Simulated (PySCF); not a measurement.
C₂F₃N, singlet, at a GFN2-xTB geometry; CCSD/STO-3G (PySCF).

Starting point, a job that works:

Here is a job for PySCF.
```python
from pyscf import gto, scf, cc

mol = gto.Mole()
mol.atom = '''
    C    -0.000324    0.003260   -0.307768
    C     0.001231   -0.012387    1.169363
    F    -0.008066    1.253823   -0.776566
    F     1.081443   -0.608086   -0.797436
    F    -1.075871   -0.620639   -0.795299
    N     0.002429   -0.024446    2.307734
'''
mol.basis = 'sto-3g'
mol.charge = 0
mol.spin = 0
mol.verbose = 4
mol.build()

mf = scf.RHF(mol)
mf.kernel()

mycc = cc.CCSD(mf)
mycc.kernel()
print('E(CCSD) = %.10f' % mycc.e_tot)
mf.analyze()
```

It converges to -422.89615 Eh.

Edit:
```diff
 mf = scf.RHF(mol)
+mf.max_cycle = 3
 mf.kernel()
```

Question: What happens when this is run?

Answer: max_cycle is too small for the SCF. The run doesn't converge: `SCF not converged.`.

Edit:
```diff
 mol.atom = '''
-    C    -0.000324    0.003260   -0.307768
-    C     0.001231   -0.012387    1.169363
-    F    -0.008066    1.253823   -0.776566
-    F     1.081443   -0.608086   -0.797436
-    F    -1.075871   -0.620639   -0.795299
-    N     0.002429   -0.024446    2.307734
+C    -0.00061208    0.00616085   -0.58159689
+C     0.00232561   -0.02340813    2.20977596
+F    -0.01524160    2.36938204   -1.46749744
+F     2.04363181   -1.14911543   -1.50693564
+F    -2.03310223   -1.17283830   -1.50289650
+N     0.00458960   -0.04619587    4.36098453
 '''
```

Question: What happens when this is run?

Answer: Coordinates in bohr were typed where the program reads ångström. The run doesn't converge: `CCSD not converged`.

Edit:
```diff
 mf = scf.RHF(mol)
+mf.max_cycles = 200
+mf.conv_tol = 1e-2
 mf.kernel()
```

Question: Predict the outcome of the edited job.

Answer: mf.max_cycles is no attribute (max_cycle is), and conv_tol is loose. The run ends without an error and gives nearly the same energy, 70.7 µEh from the correct input's -422.89615 Eh.

Edit:
```diff
 mol.atom = '''
-    C    -0.000324    0.003260   -0.307768
-    C     0.001231   -0.012387    1.169363
-    F    -0.008066    1.253823   -0.776566
-    F     1.081443   -0.608086   -0.797436
-    F    -1.075871   -0.620639   -0.795299
-    N     0.002429   -0.024446    2.307734
+C    -0.00032390    0.00326018   -0.30776782
+C     0.00123066   -0.01238705    1.16936308
+F    -0.00806551    1.25382298   -0.77656620
+F     1.08144338   -0.60808570   -0.79743600
+F    -1,07587137   -0.62063930   -0.79529858
+N     0.00242871   -0.02444580    2.30773363
 '''
```

Question: What does the program do after this edit?

Answer: A coordinate of atom 5 has a decimal comma. PySCF reads the comma as a separator and builds a wrong geometry without stopping. The SCF doesn't converge in 50 cycles, and the CCSD run on top of it fails too: `CCSD not converged`.
